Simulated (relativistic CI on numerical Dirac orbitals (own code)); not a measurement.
## Line list: Forbidden lines, Fl12+

Computed by Dirac-Coulomb-Breit CI, separate exchange-only KLI orbitals for each configuration, model QED (radiative potential, 1s self-energy scaled to tabulated hydrogen-like ionisation energies up to Z = 110 and extrapolated), unscaled Slater integrals (own radial code, finite nucleus).

CI space (outside the closed core [Xe] 4f14 5d10 5f14 6s2): 6p6.6d2, 6p6.6d.7s, 6p6.7s2, 6p6.6d.6f, 6p5.6d3, 6p6.6d.7p, 6p6.7s.7p, 6p6.6f2, 6p6.6f.7s, 6p6.6d.6g, 6p6.5g2, 6p6.5g.7s, 6p6.7p2, 6p6.6d.5g, 6p6.6d.7d. Double excitations out of closed p, d and f shells are left out; levels of such configurations are missing from the list, as are those of other unlisted configurations, and high levels can miss mixing partners.

```csv
λ vac (Å),Lower,Upper,Type,A (s⁻¹),gf,Branching (%)
197.27,6p6.6d2 1G_4 [5],6p5.6d3 3H°_6 [76],M2,3.18e+02,2.41e-08,22.2
209.95,6p6.6d2 3F_4 [7],6p6.6d.6f 3H°_6 [82],M2,4.02e+02,3.45e-08,22.8
427.31,6p6.6d2 3F_3 [3],6p6.6d.7s 1D_2 [13],E2,1.74e+04,2.38e-06,15.4
446.70,6p6.6d2 3F_2 [1],6p6.6d.7s 3D_2 [11],E2,4.64e+04,6.94e-06,52.9
448.72,6p6.6d2 3P_2 [4],6p6.6d.7s 1D_2 [13],E2,1.18e+04,1.78e-06,10.5
448.97,6p6.6d2 3F_3 [3],6p6.6d.7s 3D_3 [12],E2,2.33e+04,4.94e-06,25.5
457.07,6p6.6d2 3F_2 [1],6p6.6d.7s 3D_1 [10],E2,4.43e+04,4.16e-06,61.9
457.25,6p6.6d2 1G_4 [5],6p6.6d.7s 1D_2 [13],E2,3.76e+04,5.90e-06,33.3
472.67,6p6.6d2 3P_2 [4],6p6.6d.7s 3D_3 [12],E2,1.52e+04,3.57e-06,16.6
482.14,6p6.6d2 1G_4 [5],6p6.6d.7s 3D_3 [12],E2,2.40e+04,5.84e-06,26.2
482.55,6p6.6d2 3P_1 [6],6p6.6d.7s 3D_3 [12],E2,1.04e+04,2.54e-06,11.4
500.38,6p6.6d2 3P_0 [2],6p6.6d.7s 3D_2 [11],E2,8.82e+03,1.66e-06,10.1
564.92,6p6.6d2 3F_4 [7],6p6.6d.7s 1D_2 [13],E2,2.64e+04,6.31e-06,23.4
565.62,6p6.6d2 3F_3 [3],6p6.6d.7s 3D_2 [11],E2,1.50e+04,3.59e-06,17.1
582.34,6p6.6d2 3F_3 [3],6p6.6d.7s 3D_1 [10],E2,1.19e+04,1.81e-06,16.6
586.81,6p6.6d2 3P_2 [8],6p6.6d.7s 1D_2 [13],E2,1.47e+04,3.80e-06,13.0
603.40,6p6.6d2 3F_4 [7],6p6.6d.7s 3D_3 [12],E2,1.41e+04,5.40e-06,15.5
603.76,6p6.6d2 3P_2 [4],6p6.6d.7s 3D_2 [11],E2,2.95e+03,8.06e-07,3.4
619.29,6p6.6d2 1G_4 [5],6p6.6d.7s 3D_2 [11],E2,1.37e+04,3.93e-06,15.6
622.85,6p6.6d2 3P_2 [4],6p6.6d.7s 3D_1 [10],E2,8.46e+03,1.48e-06,11.8
628.44,6p6.6d2 3P_2 [8],6p6.6d.7s 3D_3 [12],E2,2.66e+03,1.10e-06,2.9
640.12,6p6.6d2 3P_1 [6],6p6.6d.7s 3D_1 [10],E2,6.90e+03,1.27e-06,9.6
1337.0,6p6.6d2 3P_1 [6],6p6.6d2 1S_0 [9],M1,5.62e+03,1.51e-06,95.6
1717.2,6p6.6d2 3F_2 [1],6p6.6d2 3P_2 [4],M1,1.05e+03,2.33e-06,97.6
1754.2,6p6.6d2 3F_3 [3],6p6.6d2 3F_4 [7],M1,2.26e+03,9.40e-06,79.4
1846.0,6p5.6d3 5G°_6 [56],6p5.6d3 3H°_6 [92],M1,1.70e+03,1.13e-05,45.2
1906.9,6p6.6d2 3P_2 [4],6p6.6d2 3P_2 [8],M1,1.76e+03,4.78e-06,58.4
2124.7,6p6.6d2 3F_2 [1],6p6.6d2 3F_3 [3],M1,2.02e+03,9.57e-06,99.9
2343.8,6p5.6d3 3H°_6 [33],6p5.6d3 5G°_6 [56],M1,1.13e+03,1.21e-05,67.8
2399.0,6p6.6d2 1G_4 [5],6p6.6d2 3F_4 [7],M1,5.76e+02,4.47e-06,20.2
```

Terms are leading LS components. Brackets give the number of a level in order of energy, since labels repeat. The list gives strong lines, with weight on those to low levels, among the lowest 200 of 261 levels, so that lines to higher ones, which can be the strongest, are missing. Levels whose partners in the same complex of configurations lie outside the list can be far off, and so can their lines. Rates are taken at the computed energies, electric ones in the length gauge.

At this charge energies of transitions that change n are usually good to better than 1 %, and those within a shell (Δn = 0) to a few per cent. Terms inside the open d or f shell come out 10 to 20 % too wide with unscaled integrals. Levels and lines within the n = 5 or 6 shells can be off by up to 10 % or somewhat more, and those that change n by about 2 %, since core polarisation is missing.

Problem. From the table, what is the radiative lifetime of 6p6.6d.7s 3D_3?

Solution. The listed rates from this level add up to about 8.97e+04 s⁻¹, 98 % of its decay; with all channels τ = 1.09e-05 s.

LS names give the leading component of a level, which can be under half, so a name can repeat, a term be missing and a line seem to break the LS rules.

Cost: the run behind this took 2.2 s of wall time on one thread of Arm Neoverse V1. The host was shared with other jobs.
